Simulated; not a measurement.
The thorium anion Th-, configuration [Rn] 6d3 7s2. All-electron calculation, scalar-relativistic Kohn-Sham, LDA (Slater exchange, Perdew-Wang correlation), spin-polarised, spherical densities, point nucleus; open shells are filled with parallel spins first (spin-orbit coupling, left out, can overturn this in heavy ions); hard spherical wall at 5 bohr. Program: a radial shooting solver on a logarithmic mesh with Libxc functionals.

Radial electron density D(r) = 4 pi r^2 rho(r):

r (bohr)  D(r) (e/bohr)  spin D(r)
0.002366          56.47  -0.000112
0.002732          65.58  -0.000129
0.003156          75.37  -0.000148
0.003644          85.61  -0.000169
0.004209          95.92  -0.000191
0.004861          105.8  -0.000215
0.005614          114.7  -0.000242
0.006483          121.9  -0.000274
0.007487          126.9  -0.000315
0.008647          129.0  -0.000369
0.009986          128.3  -0.000445
0.01153           125.0  -0.000549
0.01332           120.3  -0.000683
0.01538           115.7  -0.000837
0.01791           113.6  -0.000974
0.02068           116.2  -0.000972
0.02388           124.7  -0.000643
0.02758           138.4   0.000340
0.03186           154.6    0.00245
0.03679           168.6    0.00629
0.04249           175.5     0.0124
0.04907           172.3     0.0211
0.05667           160.4     0.0320
0.06544           146.4     0.0432
0.07558           138.9     0.0520
0.08729           143.2     0.0543
0.1008            156.5     0.0470
0.1164            167.4     0.0303
0.1344            163.7     0.0103
0.1553            143.1   -0.00135
0.1808            115.6    0.00871
0.2088            101.6     0.0418
0.2411            105.5     0.0824
0.2784            116.8      0.102
0.3216            117.8     0.0815
0.3714            101.1     0.0308
0.4289            74.75   -0.00293
0.4953            52.56     0.0301
0.572             41.27      0.134
0.6606            37.22      0.245
0.763             33.43      0.271
0.8811            26.96      0.176
1.018             19.57     0.0282
1.175             13.89    -0.0294
1.357             10.56      0.118
1.567             8.636      0.474
1.825             7.019      0.946
2.107             5.615       1.32
2.434             4.478       1.49
2.811             3.611       1.42
3.246             2.768       1.12
3.749             1.709      0.664
4.329            0.5672      0.209

D(r) has 4 maxima, at r = 0.00893, 0.0435, 0.122, 0.302 bohr, and minima at 0.0179, 0.0774, 0.216 bohr, inside which lie 1.85, 10.90, 30.04 electrons.

The calculation behind this needed 0.41 s (wall time) on one thread (processor not recorded).
